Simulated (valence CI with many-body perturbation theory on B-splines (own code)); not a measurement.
# E1 line list for Ra74+

Level of theory: relativistic CI+MBPT: four valence electrons over a frozen Dirac-Fock core [Ne], a basis of 11 s, 11 p, 9 d, 7 f, 5 g, 2 h, 1 i functions for each j, with the one-electron correlation potential Σ1, the two-electron term Σ2, the three-electron term Σ3, Breit, model QED; selected CI, second order for the rest (own B-spline code, finite nucleus).

No measured spectrum was set against this ion. As an estimate, large intervals hold to a few tenths of a per cent, small ones and those within an open d or f shell to about a per cent.

Lines 201 to 250 of 268 in falling wavelength, among levels below 20075 × 10³ cm⁻¹, chosen from the strongest by gf and those to the six lowest levels. Wavelengths and rates use the calculated energies. Electric multipoles are in the length gauge, E1 and E2 with the static RPA response of the core. Weak lines are less certain than strong ones. Lines between different terms over intervals too small for the method are left out, as are lines whose strength nearly cancels. The highest levels of a list are the least certain.

Levels are named by their leading jj configuration (3d3/2^4 stands for four electrons in 3d with j = 3/2), which in mixed levels can hold well under half, so a name can repeat and another be missing. Letters in brackets count levels of one name in rising energy.

```csv
λ vac (Å),Upper,Lower,A (s⁻¹),S (a.u.) with core polarisation,S without
10.73,(3s^2 3p1/2 3d3/2) J=1,(3s^2 3p1/2^2) J=0,2.23e+13,4.08e-02,4.13e-02
10.71,(3s^2 3d3/2 3d5/2) J=1,(3s^2 3p1/2 3d5/2) J=2,1.82e+13,3.31e-02,3.35e-02
10.70,(3s 3p1/2 3d3/2^2) J=1 [b],(3s 3p1/2^2 3d3/2) J=1,9.78e+12,1.78e-02,1.80e-02
10.55,(3s 3p1/2 3p3/2 3d3/2) J=2 [d],(3s 3p1/2^2 3p3/2) J=2,2.96e+12,8.57e-03,8.68e-03
10.53,(3s 3p1/2 3p3/2 3d3/2) J=1 [d],(3s 3p1/2^2 3p3/2) J=2,1.14e+11,1.97e-04,1.99e-04
10.51,(3s^2 3d3/2^2) J=2,(3s^2 3p1/2 3d3/2) J=2,1.02e+13,2.91e-02,2.95e-02
10.36,(3s^2 3d3/2^2) J=2,(3s 3p1/2^2 3p3/2) J=1,5.72e+08,1.57e-06,1.57e-06
10.10,(3s^2 3d3/2^2) J=2,(3s 3p1/2^2 3p3/2) J=2,1.05e+11,2.67e-04,2.71e-04
10.10,(3s^2 3d3/2^2) J=0,(3s 3p1/2^2 3p3/2) J=1,2.36e+11,1.20e-04,1.21e-04
10.07,(3s 3p1/2 3p3/2 3d5/2) J=2 [a],(3s^2 3p1/2 3d3/2) J=2,1.58e+10,3.98e-05,4.03e-05
9.974,(3s 3p1/2 3p3/2 3d5/2) J=3 [a],(3s^2 3p1/2 3d3/2) J=2,1.25e+09,4.28e-06,4.34e-06
9.931,(3s 3p1/2 3p3/2 3d5/2) J=2 [a],(3s 3p1/2^2 3p3/2) J=1,3.91e+10,9.44e-05,9.56e-05
9.868,(3s 3p1/2 3p3/2 3d5/2) J=3 [b],(3s^2 3p1/2 3d3/2) J=2,1.97e+09,6.53e-06,6.61e-06
9.853,(3s 3p1/2 3p3/2 3d5/2) J=1 [a],(3s^2 3p1/2 3d3/2) J=2,4.73e+10,6.70e-05,6.78e-05
9.795,(3s 3p1/2 3p3/2 3d5/2) J=2 [b],(3s^2 3p1/2 3d3/2) J=2,2.68e+11,6.20e-04,6.28e-04
9.728,(3s 3p1/2 3p3/2 3d5/2) J=3 [c],(3s^2 3p1/2 3d3/2) J=2,5.59e+09,1.78e-05,1.80e-05
9.724,(3s 3p1/2 3p3/2 3d5/2) J=1 [a],(3s 3p1/2^2 3p3/2) J=1,3.08e+11,4.20e-04,4.25e-04
9.691,(3s 3p1/2 3p3/2 3d5/2) J=2 [a],(3s 3p1/2^2 3p3/2) J=2,1.79e+11,4.02e-04,4.07e-04
9.667,(3s 3p1/2 3p3/2 3d5/2) J=2 [b],(3s 3p1/2^2 3p3/2) J=1,1.37e+11,3.06e-04,3.10e-04
9.605,(3s 3p1/2 3p3/2 3d5/2) J=3 [a],(3s 3p1/2^2 3p3/2) J=2,1.15e+11,3.53e-04,3.58e-04
9.567,(3s^2 3p3/2 3d5/2) J=2,(3s^2 3p1/2 3p3/2) J=2,7.06e+10,1.53e-04,1.55e-04
9.563,(3s 3p1/2 3p3/2 3d5/2) J=1 [c],(3s^2 3p1/2 3d3/2) J=2,7.74e+09,1.00e-05,1.01e-05
9.555,(3s 3p1/2 3p3/2 3d5/2) J=3 [d],(3s^2 3p1/2 3d3/2) J=2,1.46e+08,4.40e-07,4.49e-07
9.554,(3s 3p1/2 3p3/2 3d5/2) J=2 [c],(3s^2 3p1/2 3d3/2) J=2,6.74e+09,1.45e-05,1.47e-05
9.553,(3s 3p1/2 3p3/2 3d5/2) J=1 [b],(3s 3p1/2^2 3p3/2) J=1,5.92e+10,7.64e-05,7.74e-05
9.507,(3s 3p1/2 3p3/2 3d5/2) J=3 [b],(3s 3p1/2^2 3p3/2) J=2,1.65e+10,4.89e-05,4.95e-05
9.493,(3s 3p1/2 3p3/2 3d5/2) J=1 [a],(3s 3p1/2^2 3p3/2) J=2,6.83e+09,8.66e-06,8.78e-06
9.486,(3s^2 3p3/2 3d5/2) J=2,(3s^2 3p1/2 3p3/2) J=1,1.31e+09,2.76e-06,2.80e-06
9.466,(3s 3p1/2 3p3/2 3d5/2) J=2 [d],(3s^2 3p1/2 3d3/2) J=2,2.30e+09,4.82e-06,4.88e-06
9.441,(3s 3p1/2 3p3/2 3d5/2) J=1 [c],(3s 3p1/2^2 3p3/2) J=1,1.06e+10,1.32e-05,1.34e-05
9.439,(3s 3p1/2 3p3/2 3d5/2) J=2 [b],(3s 3p1/2^2 3p3/2) J=2,2.25e+11,4.68e-04,4.74e-04
9.432,(3s 3p1/2 3p3/2 3d5/2) J=2 [c],(3s 3p1/2^2 3p3/2) J=1,7.55e+10,1.56e-04,1.58e-04
9.418,(3s 3p1/2 3p3/2 3d5/2) J=0,(3s 3p1/2^2 3p3/2) J=1,9.39e+11,3.87e-04,3.92e-04
9.385,(3s^2 3p3/2 3d5/2) J=3,(3s^2 3p1/2 3p3/2) J=2,5.24e+07,1.50e-07,1.49e-07
9.377,(3s 3p1/2 3p3/2 3d5/2) J=3 [c],(3s 3p1/2^2 3p3/2) J=2,2.53e+11,7.22e-04,7.31e-04
9.347,(3s 3p1/2 3p3/2 3d5/2) J=2 [d],(3s 3p1/2^2 3p3/2) J=1,7.06e+10,1.42e-04,1.44e-04
9.330,(3s 3p1/2 3p3/2 3d5/2) J=1 [b],(3s 3p1/2^2 3p3/2) J=2,1.14e+11,1.37e-04,1.39e-04
9.288,(3s^2 3p3/2 3d5/2) J=1,(3s^2 3p1/2 3p3/2) J=2,1.09e+11,1.29e-04,1.31e-04
9.223,(3s 3p1/2 3p3/2 3d5/2) J=1 [c],(3s 3p1/2^2 3p3/2) J=2,1.54e+10,1.79e-05,1.81e-05
9.216,(3s 3p1/2 3p3/2 3d5/2) J=3 [d],(3s 3p1/2^2 3p3/2) J=2,2.22e+09,6.01e-06,6.10e-06
9.215,(3s 3p1/2 3p3/2 3d5/2) J=2 [c],(3s 3p1/2^2 3p3/2) J=2,2.71e+10,5.24e-05,5.31e-05
9.214,(3s^2 3d3/2 3d5/2) J=3,(3s^2 3p1/2 3d3/2) J=2,3.06e+08,8.28e-07,8.33e-07
9.212,(3s^2 3p3/2 3d5/2) J=1,(3s^2 3p1/2 3p3/2) J=1,8.23e+09,9.53e-06,9.65e-06
9.133,(3s 3p1/2 3p3/2 3d5/2) J=2 [d],(3s 3p1/2^2 3p3/2) J=2,1.29e+11,2.43e-04,2.46e-04
9.130,(3s^2 3d3/2 3d5/2) J=2,(3s^2 3p1/2 3d3/2) J=2,2.56e+10,4.80e-05,4.87e-05
9.092,(3s^2 3d3/2 3d5/2) J=1,(3s^2 3p1/2 3d3/2) J=2,2.11e+09,2.35e-06,2.38e-06
9.018,(3s^2 3d3/2 3d5/2) J=2,(3s 3p1/2^2 3p3/2) J=1,6.52e+09,1.18e-05,1.20e-05
8.982,(3s^2 3d3/2 3d5/2) J=1,(3s 3p1/2^2 3p3/2) J=1,1.35e+09,1.45e-06,1.47e-06
8.899,(3s^2 3d3/2 3d5/2) J=3,(3s 3p1/2^2 3p3/2) J=2,2.25e+10,5.47e-05,5.54e-05
8.819,(3s^2 3d3/2 3d5/2) J=2,(3s 3p1/2^2 3p3/2) J=2,1.96e+08,3.32e-07,3.38e-07
```

The run behind this took 3 min (wall time) on one thread of Arm Neoverse V2. The host was shared with other jobs, which can slow a run.
